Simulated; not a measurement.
Coupled-cluster diagnostics for Ti₂H₂.

Geometry of the singlet (r2SCAN-D4/def2-TZVP):

Cartesian coordinates in Å:
```
Ti -0.113 0.027 -0.939
Ti 0.113 -0.028 0.939
H 0.318 -0.078 2.668
H -0.318 0.078 -2.668
```

Correlated methods freeze 10 core orbitals; core or outer-core shells of Ti are correlated, in sets that lack core-valence functions. In CCSD on the charge 1 doublet the largest single amplitude is 0.27, so its Hartree–Fock determinant may place the open shell otherwise than the density functionals do. The geometry of the singlet was relaxed on an unsound state (restricted singlet, unstable towards broken spin symmetry). At PBE0-D4/def2-TZVP a singlet of charge 0 lies 0.53 eV below the triplet, each at its own geometry. At PBE-D4/def2-TZVP a singlet of charge 0 lies 0.69 eV below the quintet, each at its own geometry. The structure comes from a short search, and lower isomers may exist.

Geometry of the charge 0 triplet (r2SCAN-D4/def2-TZVP):

```xyz
4

Ti   -0.8730   -0.3339   -0.2398
Ti    0.8702    0.3442    0.2354
H     2.4671    0.9522    0.6751
H    -2.4643   -0.9625   -0.6707
```

Geometry of the charge 0 quintet (r2SCAN-D4/def2-TZVP):

```
atom   x (Å)   y (Å)   z (Å)
 Ti1   0.868  -0.484  -0.056
 Ti2  -0.868   0.484   0.056
  H3  -2.408   1.344   0.155
  H4   2.408  -1.344  -0.154
```

(1) Estimate the CCSD(T) correlation energy, the shares of MP2 and (T), T1 and the reference's ⟨S²⟩ for: charge 0, singlet, own geometry in def2-TZVPP; charge 0, singlet, own geometry in def2-TZVPD; charge 0, triplet, own geometry in def2-TZVPP; charge 0, quintet, own geometry in def2-TZVPP; charge 1, doublet, vertical in def2-TZVPP; and the rough time on 4 threads of Arm Neoverse V1 on a shared host.

## Answers

(1) 
| state | basis | correlation (eV) | MP2 share (%) | (T) share (%) | T1 | ⟨S²⟩ (pure) | wall time | remarks |
| --- | --- | --- | --- | --- | --- | --- | --- | --- |
| charge 0, singlet, own geometry | def2-TZVPP | -26.266 | 100.1 | 6.9 | 0.043 | 0.00 (0.00) | 29 s | flagged by the program, restricted SCF unstable |
| charge 0, singlet, own geometry | def2-TZVPD | -23.134 | 101.1 | 6.9 | 0.040 | 0.00 (0.00) | 23 s | flagged by the program, restricted SCF unstable |
| charge 0, triplet, own geometry | def2-TZVPP | -23.326 | 83.6 | 6.3 | 0.113 | 3.38 (2.00) | 4 min | large T1 (0.113), spin-contaminated (⟨S²⟩ 3.38) |
| charge 0, quintet, own geometry | def2-TZVPP | -22.848 | 85.0 | 5.9 | 0.086 | 6.64 (6.00) | 2.9 min | large T1 (0.086), spin-contaminated (⟨S²⟩ 6.64) |
| charge 1, doublet, vertical | def2-TZVPP | -23.344 | 82.1 | 6.3 | 0.120 | 2.27 (0.75) | 2.2 min | large T1 (0.120), spin-contaminated (⟨S²⟩ 2.27) |
Customary marks for T1 are 0.02 (closed shells), 0.045 (open shells) and about 0.05 (3d metals). T1 exceeds 0.02 in 5 of 5 rows and 0.045 in 3; the higher it lies, the less the single-reference result can be trusted.
